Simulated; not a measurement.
`[AlH2][CH]1N[SiH2]1` + H₂O → `OC1N[SiH2]1` + `[AlH3]` at 500 K and 1 bar (formal hydrolysis of a C–Al bond).

Calculated with an electronic-structure code (gas phase, PBE0-D4/def2-TZVP geometries, no zero-point term in ΔE). CCSD(T)/CBS is the MP2 limit (def2-TZVPP, def2-QZVPP) plus CCSD(T) − MP2 in def2-TZVPP, frozen cores. This one scheme is used for every species. Each species was taken in one conformer, which may not be the lowest.

```json
{"species": "`[AlH2][CH]1N[SiH2]1`", "CCSD(T)/CBS energy (Eh)": "-627.40035", "H − E (kJ/mol)": "206.9", "S (J/(mol·K))": "391.9"}
{"species": "H₂O", "CCSD(T)/CBS energy (Eh)": "-76.37941", "H − E (kJ/mol)": "73.2", "S (J/(mol·K))": "206.3"}
{"species": "`OC1N[SiH2]1`", "CCSD(T)/CBS energy (Eh)": "-459.96233", "H − E (kJ/mol)": "203.2", "S (J/(mol·K))": "350.1"}
{"species": "`[AlH3]`", "CCSD(T)/CBS energy (Eh)": "-243.78045", "H − E (kJ/mol)": "68.7", "S (J/(mol·K))": "232.2"}
```

H − E and S are ideal-gas, rigid-rotor, harmonic terms from PBE0-D4/def2-TZVP, for one conformer and one mirror image of each species. 1 Eh = 2625.50 kJ/mol, R = 8.31446 J/(mol·K).

Task: By hand: ΔE, ΔH, ΔS and ΔG.

Result: ΔE = (-459.96233) + (-243.78045) − (-627.40035) − (-76.37941) = 0.03698 Eh = 97.1 kJ/mol. Δ(H − E) = 203.2 + 68.7 − 206.9 − 73.2 = -8.2, so ΔH = 88.9 kJ/mol. ΔS = 350.1 + 232.2 − 391.9 − 206.3 = -15.9 J/(mol·K). ΔG = 88.9 − 500 × (-15.9)/1000 = 96.9 kJ/mol.

Task: By hand: the equilibrium constant, and the temperature at which ΔG would vanish if ΔH and ΔS stayed fixed.

Result: log₁₀ K = −ΔG/(RT ln 10) = -10.1. ΔH and −TΔS have one sign here, so there is no such temperature.

ΔH outweighs TΔS. A doubt of 5 kJ/mol in ΔE shifts log₁₀ K by 0.5 here. Other conformers and mirror images would add mixing entropy, several J/(mol·K) or more a flexible species. These are equilibria of isolated gas molecules and say nothing of rates. Largest T1 diagnostic: 0.013 (customary marks: 0.02 for closed shells, 0.045 for open ones).

Wall-clock times of runs on species here (3 to 10 atoms): PBE0-D4/def2-TZVPP single point (4 runs), 0.2 to 3.9 s each; CCSD(T)/def2-QZVPP single point (2 runs), 1.4 to 4.9 s each; PBE0-D4/def2-TZVP relaxation (4 runs), 0.8 to 48 s each; MP2/def2-QZVPP single point (2 runs), 25 to 26 s each; CCSD(T)/def2-TZVPP single point (4 runs), 0.3 to 98 s each; PBE0-D4/def2-TZVP vibrational analysis (4 runs), 0.8 s to 2.9 min each. They ran on 2 threads of Arm Neoverse V1 or Arm Neoverse V2 (where recorded). Some hosts were shared, so the times are rough. The program was a development build.
